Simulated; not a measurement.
**Nudged elastic band run: FGe$_{2}$H$_{3}$O**

The input (input.yaml):

```yaml
crystal:
  periodic: [false, false, false]
  atoms:
    - { symbol: F, position_ang: [-2.363994, -0.510935, -0.509596] }
    - { symbol: Ge, position_ang: [-0.757475, 0.090894, -0.845919] }
    - { symbol: O, position_ang: [0.508821, -1.114826, -0.325517] }
    - { symbol: Ge, position_ang: [0.797177, 0.258274, 0.892463] }
    - { symbol: H, position_ang: [-0.753404, 0.431093, -2.34598] }
    - { symbol: H, position_ang: [0.443862, -0.1309, 2.338595] }
    - { symbol: H, position_ang: [2.186313, 0.9083, 0.750154] }
basis:
  gaussian: { orbitals: def2-SVP }
hamiltonian:
  xc: b3lyp
  dispersion: d4
neb:
  order_check: false
  images: 5
  f_tol: 0.05
  max_iterations: 60
  final_atoms:
    - { symbol: F, position_ang: [-2.50442058, -0.4920047, -0.04761483] }
    - { symbol: Ge, position_ang: [-1.46160893, 0.69931712, -0.83789381] }
    - { symbol: O, position_ang: [0.14702701, -0.58546728, -0.82313628] }
    - { symbol: Ge, position_ang: [0.46856796, 0.4746566, 0.84068173] }
    - { symbol: H, position_ang: [0.80672314, -0.51515027, -1.52854294] }
    - { symbol: H, position_ang: [0.71668889, -0.69131483, 1.84027613] }
    - { symbol: H, position_ang: [1.88832252, 1.04186336, 0.51043] }
  initial_path:
    images:
      - { positions_ang: [[-2.363994, -0.510935, -0.509596], [-0.757475, 0.090894, -0.845919], [0.508821, -1.114826, -0.325517], [0.797177, 0.258274, 0.892463], [-0.753404, 0.431093, -2.34598], [0.443862, -0.1309, 2.338595], [2.186313, 0.9083, 0.750154]] }
      - { positions_ang: [[-2.38921361, -0.4749588, -0.48383928], [-0.82670557, 0.18982795, -0.85243278], [0.45062889, -1.00056508, -0.4197732], [0.80520297, 0.2627469, 0.8637466], [-0.54458931, 0.22752926, -2.10818176], [0.41957466, -0.23701216, 2.26973325], [2.14640197, 0.96433194, 0.68494716]] }
      - { positions_ang: [[-2.41443321, -0.43898261, -0.45808256], [-0.89593614, 0.28876189, -0.85894656], [0.39243678, -0.88630416, -0.5140294], [0.81322893, 0.2672198, 0.83503019], [-0.33577461, 0.02396551, -1.87038351], [0.39528731, -0.34312432, 2.20087151], [2.10649094, 1.02036388, 0.61974033]] }
      - { positions_ang: [[-2.43965282, -0.40300641, -0.43232584], [-0.96516671, 0.38769584, -0.86546034], [0.33424467, -0.77204324, -0.6082856], [0.8212549, 0.2716927, 0.80631379], [-0.12695992, -0.17959823, -1.63258527], [0.37099997, -0.44923649, 2.13200976], [2.06657991, 1.07639582, 0.55453349]] }
      - { positions_ang: [[-2.46124208, -0.43267251, -0.30408884], [-1.13064745, 0.4915696, -0.8562715], [0.27183878, -0.70985125, -0.67990249], [0.70369259, 0.33934734, 0.81776977], [0.18426777, -0.29144891, -1.59790449], [0.48622961, -0.52992927, 2.03476522], [2.00716078, 1.064885, 0.53983233]] }
      - { positions_ang: [[-2.48283133, -0.46233861, -0.17585183], [-1.29612819, 0.59544336, -0.84708266], [0.20943289, -0.64765927, -0.75151939], [0.58613027, 0.40700197, 0.82922575], [0.49549545, -0.40329959, -1.56322372], [0.60145925, -0.61062205, 1.93752068], [1.94774165, 1.05337418, 0.52513116]] }
      - { positions_ang: [[-2.50442058, -0.4920047, -0.04761483], [-1.46160893, 0.69931712, -0.83789381], [0.14702701, -0.58546728, -0.82313628], [0.46856796, 0.4746566, 0.84068173], [0.80672314, -0.51515027, -1.52854294], [0.71668889, -0.69131483, 1.84027613], [1.88832252, 1.04186336, 0.51043]] }
```

Launched with:

```bash
$ dft run input.yaml --threads 2 --pin off --max-ram 3072MiB --backend cpu --events-out ev --progress --plain --runs-dir out
```

Output, in part (warnings, iteration lines, the closing report on the highest movable image, with atoms numbered from 0):

```
NEB end point (image 0): max|allowed force component| = 1.133e-2 eV/Å (the criterion of neb.relax_end_points is 1.000e-2)
NEB end point (image 6): max|allowed force component| = 1.474e-2 eV/Å (the criterion of neb.relax_end_points is 1.000e-2)
NEB iter   1: max|band force component| = 1.099e1 eV/Å  barrier→ = 3.9601 eV  barrier← = 4.7791 eV  Δτ_max = 0.1875 Å  (191 SCF iters)
NEB iter   2: max|band force component| = 3.687e0 eV/Å  barrier→ = 2.2739 eV  barrier← = 3.0930 eV  Δτ_max = 0.0926 Å  (156 SCF iters)
NEB iter   3: max|band force component| = 1.716e0 eV/Å  barrier→ = 1.8098 eV  barrier← = 2.6289 eV  Δτ_max = 0.0578 Å  (153 SCF iters)
NEB iter   4: max|band force component| = 6.756e-1 eV/Å  barrier→ = 1.6503 eV  barrier← = 2.4693 eV  Δτ_max = 0.0635 Å  (147 SCF iters)
NEB iter   5: max|band force component| = 4.320e-1 eV/Å  barrier→ = 1.5639 eV  barrier← = 2.3830 eV  CI = image 3  Δτ_max = 0.1351 Å  (148 SCF iters)
NEB iter   6: max|band force component| = 5.815e-1 eV/Å  barrier→ = 1.5151 eV  barrier← = 2.3341 eV  CI = image 3  Δτ_max = 0.0662 Å  (162 SCF iters)
NEB iter   7: max|band force component| = 3.996e-1 eV/Å  barrier→ = 1.5046 eV  barrier← = 2.3236 eV  CI = image 3  Δτ_max = 0.0177 Å  (137 SCF iters)
NEB iter   8: max|band force component| = 1.253e-1 eV/Å  barrier→ = 1.5007 eV  barrier← = 2.3198 eV  CI = image 3  Δτ_max = 0.0144 Å  (143 SCF iters)
NEB iter   9: max|band force component| = 4.690e-2 eV/Å  barrier→ = 1.5006 eV  barrier← = 2.3196 eV  CI = image 3  Δτ_max = 0.0000 Å  (284 SCF iters)
Total energy: -117832.80797227 eV, -4330.2758230350 hartree
Atom 0 at    -2.470325    -0.324238    -0.255340 Å, force    -0.040221    -0.032719     0.018616 eV/Å
Atom 1 at    -1.084239     0.588926    -0.842768 Å, force     0.030420     0.044068    -0.012402 eV/Å
Atom 2 at     0.678106    -0.894827    -0.652669 Å, force    -0.009910    -0.004638    -0.001182 eV/Å
Atom 3 at     0.773967     0.205078     0.727933 Å, force    -0.011060    -0.011590     0.034539 eV/Å
Atom 4 at    -0.178346    -0.331699    -1.817370 Å, force     0.012737    -0.012667    -0.001156 eV/Å
Atom 5 at     0.343945    -0.442245     2.049914 Å, force     0.009975     0.012223    -0.042021 eV/Å
Atom 6 at     1.998192     1.130905     0.744499 Å, force     0.008059     0.005324     0.003607 eV/Å
Dipole moment:     0.244044     0.535350     0.147313 e Å
```

The forces met the threshold. Neighbouring images differ by up to 1.4 eV, so the band resolves the path poorly. A vibrational analysis at the climbing image gives one clearly imaginary mode, 1224i cm⁻¹: a first-order saddle point. The orbitals stay closed-shell, which can raise the energy where a bond breaks towards radicals; this wasn't checked here.

Final band (atoms are numbered from 1 in the order of the input):

| image | path coordinate (Å) | energy (kcal/mol) | Ge2–H5 (Å) | O3–H5 (Å) |
| --- | --- | --- | --- | --- |
| 0 | 0.00 | 0.0 | 1.54 | 2.84 |
| 1 | 0.54 | 4.7 | 1.52 | 2.53 |
| 2 | 1.07 | 21.3 | 1.53 | 2.08 |
| 3 | 1.61 | 34.6 | 1.62 | 1.55 |
| 4 | 2.13 | 2.1 | 2.00 | 1.01 |
| 5 | 2.66 | -12.0 | 2.36 | 0.97 |
| 6 | 3.19 | -18.9 | 2.66 | 0.97 |

Run time: 2.8 min on 2 threads of Arm Neoverse V1, on a shared host, peak memory 0.27 GiB.
